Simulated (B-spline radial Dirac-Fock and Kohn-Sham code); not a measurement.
## Core and valence levels of Lr⁵⁵⁺

System: Lr⁵⁵⁺, configuration [Kr] 4d10 4f2; nuclear rms radius 5.9465 fm (A = 266).

The run's input, task.json:

```json
{"items": [{
  "Z": 103,
  "q": 55,
  "cfg": [[1, 0, 2], [2, 0, 2], [2, 1, 6], [3, 0, 2], [3, 1, 6], [3, 2, 10], [4, 0, 2], [4, 1, 6], [4, 2, 10], [4, 3, 2]],
  "A": 266,
  "rrms": 5.9465,
  "do": ["binding"]
}]}
```

Launch: `python xray_run.py task.json out`

Level of theory: relaxed Dirac-Fock hole states (ΔSCF) with Breit and QED corrections and a finite nucleus; a radial finite-basis atomic code. Electron correlation is not included. Energies are counted from the vacuum level.

All terms are in eV, carry their sign (relaxation lowers the binding energy) and add up to the binding energy; ⟨r⟩ is the mean radius of the orbital in the initial state.

```
subshell  −ε (Koopmans)  relaxation    Breit      QED  binding energy  ⟨r⟩ (bohr)
      1s       157006.3      -83.40  -719.64  -385.89        155817.4       0.011
      2s        33146.1      -37.05   -97.09   -69.11         32942.9       0.047
   2p1/2        32168.6      -43.75  -160.19    -9.91         31954.8       0.037
   2p3/2        25331.2      -35.10   -77.77    -9.98         25208.4       0.049
      3s        10779.9      -12.16   -21.52   -16.35         10729.8       0.122
   3p1/2        10335.1      -13.66   -34.95    -2.89         10283.6       0.114
   3p3/2         8673.9      -10.55   -16.48    -2.95          8643.9       0.135
   3d3/2         8001.4      -13.41   -15.05     0.94          7973.8       0.115
   3d5/2         7691.3      -12.36   -10.33     0.22          7668.8       0.121
      4s         4725.7       -2.27    -6.74    -5.11          4711.5       0.253
   4p1/2         4517.9       -2.49   -10.65    -0.86          4503.9       0.248
   4p3/2         3992.4       -1.83    -4.83    -0.95          3984.8       0.280
   4d3/2         3672.7       -2.13    -4.27     0.26          3666.6       0.268
   4d5/2         3575.1       -1.89    -2.84     0.04          3570.4       0.277
      4f         3201.9       -2.40    -0.94     0.24          3198.8       0.253
```

For the deepest level, K (1s), the Breit terms make up -0.462 % of the binding energy, QED -0.248 % and orbital relaxation -0.054 %.

Spin-orbit splittings: 2p 6746.4 eV, 3p 1639.7 eV, 3d 305.0 eV, 4p 519.1 eV, 4d 96.17 eV.

Going to the tabulated ground configuration of the next ion removes an electron from N6,7 (4f), computed at 3198.8 eV. NIST lists 3150 ± 160 eV as the ionisation energy of this species (theoretical), -48.79 eV from the computed value, within the stated uncertainty.
